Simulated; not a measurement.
Results of a calculation; reference values are marked as such.
Neutral nobelium inside a hard spherical wall (all orbitals vanish at R), configuration held at [Rn] 5f14 7s2 and not refilled when levels cross. Code: a radial shooting solver on a logarithmic mesh with Libxc functionals. Model: scalar-relativistic Kohn-Sham, PBE, spin-unpolarised, spherical densities, finite nucleus; Fermi nuclear charge, rms radius 5.9 fm (estimated from 0.836 A^(1/3) + 0.57 fm). Eigenvalues in eV, with the zero of energy where the potential of the charges vanishes at infinity; a dash marks a level that is unbound or too diffuse for the functional's potential to be trusted. A positive occupied level is held by the wall or, in an anion where self-interaction has pushed it up, behind a barrier. The pressure on the wall is -dE/dV.

| R (bohr) | E (hartree) | kinetic (hartree) | e(6s) | e(6p) | e(5f) | e(7s) | e(7p, empty) | e(6d, empty) | pressure (GPa) |
|---|---|---|---|---|---|---|---|---|---|
| free | -36541.6537 | 45156.286 | -63.649 | -25.642 | -5.826 | -4.115 | -0.798 | - | 0 |
| 10 | -36541.6523 | 45156.302 | -63.546 | -25.540 | -5.724 | -4.031 | -0.374 | -0.045 | 0.0346 |
| 8 | -36541.6429 | 45156.376 | -63.178 | -25.177 | -5.361 | -3.690 | 0.547 | 0.439 | 0.391 |
| 5 | -36541.4337 | 45157.428 | -60.309 | -22.446 | -2.510 | 0.558 | 8.905 | 4.262 | 22.2 |
| 3.5 | -36540.2661 | 45162.680 | -53.465 | -16.052 | 4.723 | 16.551 | 34.887 | 14.475 | 384 |
| 3 | -36538.6220 | 45169.914 | -47.106 | -9.572 | 11.852 | 34.413 | 60.587 | 24.581 | 1330 |
| 1.5 | -36458.4727 | 45460.703 | 101.60 | 181.17 | 148.16 | 491.59 | 601.69 | 279.61 | 257000 |

Timing: 7 timed runs behind this took 0.15 to 0.2 s of wall time each (median 0.17 s), on one thread (processor not recorded).
